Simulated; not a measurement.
Reactions of C2H7FSSi, SMILES `C[SiH](S)CF`.

Program: an electronic-structure code. Geometries: PBE0-D4/def2-TZVP. ΔE: electronic, gas phase. CCSD(T)/CBS adds triple-zeta CCSD(T) − MP2 to the extrapolated MP2 energy (def2 sets, frozen cores). This one scheme is used for every species. DFT in def2-TZVPP. One conformer a species, not always the lowest.

```
                                                                             reaction  CCSD(T)/CBS(def2) (kJ/mol)
                                            `C[SiH](S)CF` + H–F → `FC[SiH](F)S` + CH₄                        -137
                                           `C[SiH](S)CF` + HCl → `C[SiH](Cl)CF` + H₂S                         -41
                                            `C[SiH](S)CF` + H₂O → `C[SiH](O)CF` + H₂S                         -30
                                      `C[SiH](S)CF` + SiH₄ → `FC[SiH]([SiH3])S` + CH₄                           ?
                                            `C[SiH](S)CF` + NH₃ → `C[SiH](N)S` + `CF`                         -70
                     `C[SiH](S)CF` + `[CH3][AlH][SH]` → `[CH3][AlH][SiH](C)S` + `FCS`                           ?
                                `C[SiH](S)CF` + `CNC(O)F` → `CN[SiH](C)S` + `OC(F)CF`                         -76
                                                      `C[SiH](S)CF` → `CF` + `C[Si]S`                           ?
`C[SiH](S)CF` + `C=C([SiH3])[SiH2][SiH3]` → `C[SiH]([SiH3])CF` + `C=C(S)[SiH2][SiH3]`                         107
                                            `C[SiH](S)CF` + H₂S → `C[SiH](S)S` + `CF`                         -81
```

Question: Fill in the missing values. (Best estimate.)

Answer: The calculation gave: `C[SiH](S)CF` + SiH₄ → `FC[SiH]([SiH3])S` + CH₄: +3.3 kJ/mol; `C[SiH](S)CF` + `[CH3][AlH][SH]` → `[CH3][AlH][SiH](C)S` + `FCS`: +156.6 kJ/mol; `C[SiH](S)CF` → `CF` + `C[Si]S`: +153.2 kJ/mol.

Largest T1 diagnostic: 0.014, for `C[Si]S`.

Wall-clock times of runs on species here (2 to 15 atoms): PBE0-D4/def2-TZVPP single point (25 runs), 0.15 to 7 s each on 2 to 4 threads, plus one NVIDIA H100 GPU for one of the runs; CCSD(T)/def2-TZVPP single point (25 runs), 0.25 s to 14 min each on 2 to 4 threads, plus one NVIDIA H100 GPU for one of the runs. They ran on various AMD EPYC, Arm Neoverse and Intel Xeon processors (where recorded). Some hosts and some GPUs were shared with other jobs. The program was a development build.
